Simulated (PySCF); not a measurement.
**Correlation energy of Al (aluminium, neutral)**

[Ne] 3s1 3p1 4s1, high-spin 4P determinant (an excited configuration). Calculation: PySCF 2.14, in aug-cc-pwCVDZ (6s5p3d, 36 functions); the non-relativistic Hamiltonian (point nucleus). Frozen: [Ne]; 3 electrons correlated.

| level | correlation energy (mhartree) |
| --- | --- |
| CCSD | -10.25 |
| (T) | -0.07 |
| CCSD(T) | -10.32 |
| CCSDT | -10.38 |
| FCI | -10.38 |

Diagnostics: T1 = 0.012, D1 = 0.0284, largest double amplitude 0.043, weight of the Hartree-Fock determinant in FCI 0.9760 (4495 determinants).

Problem. Is a single reference adequate?

Solution. Yes: T1 lies below 0.03 and no double amplitude reaches 0.07.
